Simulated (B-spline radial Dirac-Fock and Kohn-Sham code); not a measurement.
# Electron momentum distribution of Mt³⁷⁺: Compton profiles

System: the Mt³⁷⁺ ion, [Xe] 4f14 5d4 (predicted ground configuration).

Input file task.json (cfg lists n, l and occupation; rrms is the nuclear radius in fm):

```json
{"items": [{
  "Z": 109,
  "q": 37,
  "cfg": [[1, 0, 2], [2, 0, 2], [2, 1, 6], [3, 0, 2], [3, 1, 6], [3, 2, 10], [4, 0, 2], [4, 1, 6], [4, 2, 10], [4, 3, 14], [5, 0, 2], [5, 1, 6], [5, 2, 4]],
  "A": 277,
  "rrms": 6.0196,
  "do": ["scatter"],
  "s": [0.0, 0.05, 0.1, 0.15, 0.2, 0.25, 0.3, 0.35, 0.4, 0.45, 0.5, 0.6, 0.7, 0.8, 0.9, 1.0, 1.1, 1.2, 1.4, 1.6, 1.8, 2.0, 2.5, 3.0, 3.5, 4.0, 5.0, 6.0],
  "pz": [0, 0.1, 0.2, 0.3, 0.4, 0.5, 0.6, 0.8, 1.0, 1.2, 1.4, 1.6, 1.8, 2.0, 2.5, 3.0, 4.0, 5.0, 7.0, 10.0, 15.0, 20.0, 30.0, 40.0, 60.0, 100.0],
  "hv_scatter": [2000, 8047.8, 10000, 30000, 50000, 200000, 500000, 1000000]
}]}
```

Run with: `python xray_run.py task.json out`

Model: the impulse approximation on relativistic Hartree-Fock (Dirac-Fock) wave functions, averaged over the configuration. Program: a B-spline atomic structure program. pz is in atomic units of momentum; subshell profiles are per electron, for a selection of subshells; open shells are spread over both j values by their weights.

```csv
pz,J total,J 1s1/2,J 2p1/2,J 4p3/2,J 5d5/2
0,3.301,0.00550,0.00940,0.0609,0.0859
0.4,3.293,0.00550,0.00940,0.0609,0.0859
0.5,3.289,0.00550,0.00940,0.0609,0.0859
0.6,3.284,0.00550,0.00940,0.0609,0.0859
0.8,3.270,0.00550,0.00940,0.0608,0.0859
1,3.252,0.00550,0.00940,0.0608,0.0859
1.2,3.229,0.00550,0.00940,0.0608,0.0858
1.4,3.202,0.00550,0.00940,0.0607,0.0857
1.6,3.170,0.00550,0.00940,0.0606,0.0856
1.8,3.134,0.00550,0.00940,0.0604,0.0853
2,3.092,0.00549,0.00940,0.0602,0.0849
2.5,2.969,0.00549,0.00940,0.0594,0.0829
3,2.822,0.00549,0.00940,0.0580,0.0789
4,2.494,0.00548,0.00940,0.0534,0.0637
5,2.183,0.00548,0.00940,0.0463,0.0428
7,1.738,0.00545,0.00939,0.0286,0.0129
10,1.256,0.00541,0.00935,0.00979,0.00716
15,0.6784,0.00530,0.00919,0.00506,0.00270
20,0.4021,0.00515,0.00883,0.00370,0.000695
30,0.1701,0.00477,0.00751,0.000586,0.000515
40,0.08540,0.00430,0.00577,0.000362,0.000213
60,0.02934,0.00330,0.00285,0.000203,2.38e-05
100,0.007617,0.00173,0.000641,2.33e-05,< 1e-6
```

J(0) = 3.301. The 5p3/2 subshell gives the largest part, 13 %.

Mean momentum ⟨p⟩ by subshell (a.u.): 1s1/2 163, 2s1/2 57.5, 2p1/2 73.4, 2p3/2 50.7, 3s1/2 27.2, 3p1/2 32.2, 3p3/2 25.5, 3d3/2 30.6, 3d5/2 28.9, 4s1/2 14.7, 4p1/2 16.6, 4p3/2 14.0, 4d3/2 15.8, 4d5/2 15.2, 4f5/2 17.0, 4f7/2 16.7, 5s1/2 8.54, 5p1/2 9.31, 5p3/2 8.24, 5d3/2 8.95, 5d5/2 8.69.

Values without a named source are computed, but for edge energies of neutral atoms, which are taken from tables.
